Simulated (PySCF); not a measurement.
## How methods differ on the ionisation energy of Fr

Fr [Rn] 7s1 (2S) → Fr⁺ [Rn] (1S), as a difference of total energies. Calculation: PySCF 2.14, in aug-cc-pVTZ-X2C (10s9p7d4f, 100 functions); scalar relativity by spin-free X2C-1e. The calculations carry no spin-orbit coupling.

```csv
method,ionisation energy (eV),error (eV)
UHF,3.576,-0.497
LDA,4.271,+0.198
PBE,4.127,+0.054
PBE0,4.039,-0.034
r2SCAN,3.924,-0.149
```

Reference: 4.073 eV (measured; NIST Atomic Spectra Database, ionization energies).
